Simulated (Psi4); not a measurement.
C$_{2}$H$_{5}$O$_{2}$, charge +1, singlet, geometry from GFN2-xTB. Base run: Psi4 with R2SCAN/def2-SVP.

Psi4 was given this input:
```
memory 2 GB

molecule mol {
1 1
C    -1.395710    0.143204    0.067479
C     0.059458   -0.014833   -0.018194
O     0.548486   -0.533557   -1.063888
O     0.867484    0.348758    0.912558
H    -1.659795    1.202130    0.137547
H    -1.879424   -0.282290   -0.809453
H    -1.788327   -0.335092    0.967853
H     1.524551   -0.625261   -1.099834
H     0.492742    0.748688    1.718822
}

set {
  basis def2-svp
  reference rks
}

energy('r2scan')
print_variables()
```

Each row names what was changed in the base input (with any setting that the change needs).

| change | ΔE vs base (mEh) | SCF cycles | grid points | basis functions |
|---|---|---|---|---|
| base | 0.000 | 9 | 193333 | 81 |
| e_convergence = 1e-10 | 0.000 | 11 | 193333 | 81 |
| scf_type = dfdirj+cosx | 0.000 | 10 | 193333 | 81 |
| basis_guess = sto-3g | 0.000 | 8 | 193334 | 81 |
| scf_type = disk_df | 0.000 | 9 | 193333 | 81 |
| d_convergence = 1e-4 | 0.000 | 8 | 193333 | 81 |
| dft_radial_scheme = multiexp | -0.003 | 9 | 202252 | 81 |
| dft_pruning_scheme = treutler | -0.026 | 9 | 106605 | 81 |
| scf_type = pk | 0.083 | 9 | 193333 | 81 |
| dft_radial_points = 50 | -0.210 | 9 | 130908 | 81 |
| guess = gwh | 0.000 | 12 | 193333 | 81 |
| guess = huckel | 0.000 | 11 | 193333 | 81 |
| df_basis_scf = cc-pvtz-jkfit | -0.010 | 9 | 193333 | 81 |
